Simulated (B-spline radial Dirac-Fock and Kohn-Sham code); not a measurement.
**Two-hole binding energies of No¹³⁺**

System: No¹³⁺, configuration [Xe] 4f14 5d10 5f7 6s2 6p2.

Method: ΔSCF Dirac-Fock with Breit, self-energy and vacuum polarisation, finite nucleus, configuration average. Computed with a radial B-spline solver. U is the two-hole binding energy less the two single-hole energies, the effective repulsion of the holes after relaxation. Each two-hole energy is an average over J within one jj subconfiguration.

```csv
holes,E(a) (eV),E(b) (eV),E(ab) (eV),U (eV)
2s⁻²,29499.3,29499.3,59401.5,402.9
2s⁻¹ 2p1/2⁻¹,29499.3,28524.0,58417.9,394.7
2p1/2⁻²,28524.0,28524.0,57592.8,544.8
2p3/2⁻²,22118.7,22118.7,44605.5,368.1
2p1/2⁻¹ 3s⁻¹,28524.0,7953.7,36651.6,173.9
2s⁻¹ 3d5/2⁻¹,29499.3,5014.3,34675.9,162.3
2p3/2⁻¹ 3p1/2⁻¹,22118.7,7508.0,29806.9,180.2
2p3/2⁻¹ 3d5/2⁻¹,22118.7,5014.3,?,?
3p1/2⁻¹ 3p3/2⁻¹,7508.0,5981.2,13605.0,115.8
4d3/2⁻¹ 4d5/2⁻¹,1414.8,1340.7,2809.1,53.6
4d5/2⁻²,1340.7,1340.7,2733.8,52.4
4f5/2⁻¹ 4f7/2⁻¹,911.4,891.2,1859.3,56.7
4f7/2⁻²,891.2,891.2,1837.7,55.3
5d3/2⁻¹ 5d5/2⁻¹,416.7,399.5,845.4,29.2
```

Question: Give the missing two-hole energy and U.

Answer: E(ab) = 27292.3 eV and U = 159.4 eV.
